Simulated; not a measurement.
Results of a calculation; reference values are marked as such.
Bi, 83 electrons, occupied as [Hg] 6p3 (the NIST ground configuration). Code: a radial shooting solver on a logarithmic mesh with Libxc functionals. Model: Dirac Kohn-Sham, PBE, spin-unpolarised, spherical densities, finite nucleus; open shells fill j = l - 1/2 first; Fermi nuclear charge, rms radius 5.5211 fm.

Spin-orbit splittings of the eigenvalues, e(l+1/2) - e(l-1/2), with zeta = 2 splitting/(2l+1) and mean radii in bohr:

shell  occ.  splitting (eV)  zeta (eV)  <r> j=l-1/2  <r> j=l+1/2
2p        6            2319       1546      0.05388      0.06293
3p        6           519.3      346.2       0.1615       0.1780
3d       10           110.1      44.04       0.1545       0.1595
4p        6           128.0      85.31       0.3778       0.4124
4d       10           23.89      9.556       0.4161       0.4271
4f       14           5.490      1.569       0.4381       0.4442
5p        6           24.63      16.42       0.8856       0.9752
5d       10           2.990      1.196        1.212        1.257
6p        3           1.850      1.233        2.787        3.262

Time and hardware: the calculation behind this needed 0.19 s on one thread (processor not recorded).
